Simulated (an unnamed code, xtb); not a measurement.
One start relaxed at several levels (xtb for GFN2-xTB, else the unnamed code in def2-TZVPD; the unnamed code runs restricted): C3H4Al (charge -1), drawn as [CH3][Al]1[C-]=[CH]1.

```xyz
8

C      0.1510    -1.0530     1.1539
C     -1.3702     1.2946    -1.3104
C      0.0263     1.4514    -1.6116
Al    -0.2964     0.2361    -0.2961
H      1.0863    -1.5902     0.8946
H     -0.6763    -1.7833     1.2670
H      0.2920    -0.5027     2.1067
H      0.7873     1.9471    -2.2040
```
Charge -1, spin multiplicity 1.

Bonds are judged by distance (1.2 times the sum of covalent radii, 1.32 for bridging hydrogen, 1.5 where pieces are held stiffly; atoms across a flat four-ring of two O, N, S or halogen bridges, and doubly bridged s-block atoms, are not joined).

```tsv
level	first stationary point	lowering from it (kcal/mol)	final structure	point group	Al–C bonds (Å)	C–C bonds (Å)	C–H bonds (Å)	lowest mode (cm⁻¹)	rough cost (core-s, shared machine)
GFN2-xTB	minimum	0.0	lost C–Al (bonds: 2 Al–C, 1 C–C, 4 C–H)	Cs	2.052 to 2.118	1.219	1.068 to 1.111	90	-
B3LYP (VWN5)-D3(BJ)	minimum	0.0	lost C–Al (bonds: 2 Al–C, 1 C–C, 4 C–H)	Cs	___	___	___	95	300
```

The bond counts match, but the two levels end in different isomers. GFN2-xTB loses the Al bond to the CH carbon and gives the acetylide CH3–Al–C≡CH. B3LYP (VWN5)-D3(BJ) loses the Al bond to the hydrogen-free carbon, so Al stays bound to the CH carbon of a bent Al–C(H)–C unit.

Question: Estimate the withheld B3LYP (VWN5)-D3(BJ) entries.

Answer: 
- B3LYP (VWN5)-D3(BJ), Al–C bonds (Å): 2.036 to 2.243
- B3LYP (VWN5)-D3(BJ), C–C bonds (Å): 1.253
- B3LYP (VWN5)-D3(BJ), C–H bonds (Å): 1.069 to 1.097

GFN2-xTB: Another start of this set ends 38.7 kcal/mol lower at this level (bonds 1 Al–C, 2 Al–H, 2 C–C, 2 C–H; C1).
B3LYP (VWN5)-D3(BJ): Another start of this set ends 10.8 kcal/mol lower at this level (bonds 1 Al–C, 2 Al–H, 2 C–C, 2 C–H; C1).
